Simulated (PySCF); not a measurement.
B(H)2(OH)(MeCN) (C₂H₆BNO), SMILES BO.CC#N (of its parts, which are bonded in the computed structure), neutral, multiplicity 1.

Geometry: B3LYP-D3(BJ)/def2-SVP. The structure was generated by enumeration; whether it is a known compound was not checked.

Calculation: PBE/def2-TZVP run with PySCF.

Isolated molecule, no solvent.

Q: Estimate the frontier levels, gap, dipole moment and polarisability. (The exact figures need the calculation; the answer reports its results.)

A: 
```json
{
  "highest_occupied_level": "-5.81 eV",
  "lowest_empty_level": "-1.49 eV",
  "orbital_gap": "4.33 eV",
  "dipole_moment": "7.16 D",
  "quadrupole, principal values (traceless, Buckingham form, about the centre of nuclear charge)": "-6.52, -3.26, 9.78 D·Å",
  "mean_static_polarisability": "56.3 bohr³ (8.34 Å³)",
  "polarisability_principal_values": "42.2, 44.0, 82.7 bohr³"
}
```
